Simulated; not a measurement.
Harmonic frequencies (cm⁻¹) at PBE0-D4/def2-TZVP from the program: 55, 139, 179, 236, 277, 385, 396, 497, 657, 708, 720, 837, 931, 941, 957, 961, 1116, 1151, 1267, 1355, 1401, 2228, 2247, 2250, 2706, 2994, 3820.

Each molecule was computed in one conformer, which needn't be the lowest.

Problem. Which molecule is it?
A. `CC(C)(Cl)Cl`
B. `[SiH3][Si]1(Cl)C=C1`
C. `C#CSB[SiH2]C`
D. `OC(S)O[SiH3]`

Solution. D.

Wall-clock times of runs on species here: PBE0-D4/def2-TZVP vibrational analysis (4 runs), 2.8 to 4.9 min each. They ran on 4 threads of Arm Neoverse V1 or virtual AMD Turin (where recorded). Some shared hosts; development build.
